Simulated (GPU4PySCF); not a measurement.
C₄H₁₆Al₂N₂O₄, neutral, multiplicity 1.

```xyz
28

Al     1.3132    -0.0119    -0.4613
Al    -1.3143     0.0151     0.4666
N      0.1246     1.3078     0.3197
H     -0.0872     2.0823    -0.3016
H      0.4395     1.7013     1.1995
O      2.5453    -0.5330     0.5931
C      3.8558    -0.1197     0.8651
H      4.3332     0.3565    -0.0003
H      3.8818     0.5956     1.6961
H      4.4671    -0.9814     1.1507
O      1.6172     0.4939    -2.0592
C      2.4531     0.0541    -3.0937
H      2.7472     0.9011    -3.7211
H      3.3696    -0.4186    -2.7193
H      1.9414    -0.6728    -3.7363
N     -0.1256    -1.3049    -0.3135
H     -0.4396    -1.6980    -1.1938
H      0.0860    -2.0795     0.3075
O     -1.6197    -0.4900     2.0644
C     -2.4617    -0.0553     3.0962
H     -1.9550     0.6715     3.7427
H     -3.3778     0.4157     2.7186
H     -2.7561    -0.9048     3.7202
O     -2.5440     0.5377    -0.5902
C     -3.8439     0.1078    -0.8860
H     -4.4420     0.9508    -1.2452
H     -3.8421    -0.6566    -1.6728
H     -4.3536    -0.3151    -0.0114
```
Charge 0, spin multiplicity 1.

The structure is a stationary point at B3LYP-D3(BJ)/def2-TZVP. The isomer is the one that the SMILES or the coordinates give; other isomers of the formula were not compared. One conformer was computed; it need not be the lowest.

Calculation: PBE0/pcSseg-1 (GPU4PySCF). Non-relativistic, no solvent.

Task: Give the absolute GIAO shielding of each atom: isotropic value and principal components (ppm). (An estimate is asked for; the answer gives what the named calculation found.)

Result: 
| atom | σ(iso) | σ11 | σ22 | σ33 | span |
|---|---|---|---|---|---|
| Al1 | 492.5 | 454.6 | 485.8 | 537.1 | 82.5 |
| Al2 | 492.5 | 454.5 | 485.8 | 537.2 | 82.7 |
| N3 | 241.9 | 234.8 | 237.6 | 253.2 | 18.4 |
| H4 | 31.0 | 25.3 | 26.6 | 41.3 | 16.0 |
| H5 | 31.3 | 25.3 | 26.8 | 41.9 | 16.6 |
| O6 | 331.7 | 283.1 | 346.5 | 365.5 | 82.4 |
| C7 | 132.3 | 103.9 | 107.6 | 185.4 | 81.5 |
| H8 | 27.7 | 22.6 | 25.9 | 34.5 | 11.9 |
| H9 | 27.8 | 23.0 | 25.4 | 35.0 | 12.0 |
| H10 | 27.7 | 23.1 | 24.9 | 35.0 | 11.9 |
| O11 | 331.7 | 283.1 | 346.6 | 365.4 | 82.3 |
| C12 | 132.3 | 103.9 | 107.5 | 185.4 | 81.4 |
| H13 | 27.7 | 23.2 | 24.9 | 35.0 | 11.9 |
| H14 | 27.7 | 22.6 | 25.9 | 34.5 | 11.9 |
| H15 | 27.8 | 23.0 | 25.4 | 35.0 | 12.0 |
| N16 | 242.0 | 234.9 | 237.7 | 253.3 | 18.4 |
| H17 | 31.3 | 25.3 | 26.9 | 41.8 | 16.5 |
| H18 | 31.0 | 25.3 | 26.6 | 41.3 | 16.0 |
| O19 | 331.4 | 282.4 | 346.2 | 365.5 | 83.1 |
| C20 | 132.3 | 103.9 | 107.5 | 185.4 | 81.5 |
| H21 | 27.8 | 23.0 | 25.4 | 35.0 | 12.0 |
| H22 | 27.7 | 22.6 | 25.9 | 34.5 | 11.9 |
| H23 | 27.7 | 23.1 | 24.9 | 35.0 | 11.9 |
| O24 | 331.5 | 282.6 | 346.7 | 365.1 | 82.5 |
| C25 | 132.3 | 104.1 | 107.3 | 185.4 | 81.2 |
| H26 | 27.7 | 23.2 | 24.9 | 35.0 | 11.9 |
| H27 | 27.8 | 23.0 | 25.4 | 35.0 | 12.0 |
| H28 | 27.7 | 22.6 | 25.8 | 34.5 | 11.9 |
